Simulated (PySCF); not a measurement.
Question: Give a PBE0-D3(BJ)/def2-SVP geometry of `Brc1ncno1`.

Answer: 
```
atom  x, y, z in Å
Br1    2.4047   -0.2816   -1.3516
C2     0.8054   -0.0734   -0.4660
N3     0.1035   -0.9743    0.1362
C4    -0.9489   -0.2302    0.5888
N5    -0.8955    1.0356    0.2854
O6     0.2783    1.1457   -0.4190
H7    -1.7800   -0.6425    1.1607
```

Any rigid rotation of these coordinates is as good. Atoms count from 1 in this order. The 3 C–N bonds span 1.291 Å (C2–N3, aromatic) to 1.366 Å (N3–C4, aromatic), a spread of 0.075 Å. The 5-membered ring C2–N3–C4–N5–O6 has internal angles of 101.1° to 114.9°; it is planar, 0.00 Å rms from its mean plane, widest ring torsion 0°. The 6 heavy atoms lie in one plane (0.001 Å rms). O6 (ring oxygen) is bent (angle 106.5°).

Bonds between heavy atoms (Å): Br1–C2 1.840, C2–N3 1.291, N3–C4 1.366, C4–N5 1.303, N5–O6 1.373, C2–O6 1.329.

The calculation used PBE0-D3(BJ)/def2-SVP geometry optimisation, gas phase (PySCF).

Point group: Cs (tolerance 0.08 Å). No frequency check.

The PBE0-D3(BJ)/def2-SVP geometry optimisation behind this (7 atoms in its input) took 30 s on one thread of Arm Neoverse V2, with a peak memory of 0.44 GiB. The host was shared with other jobs, which can slow a run.
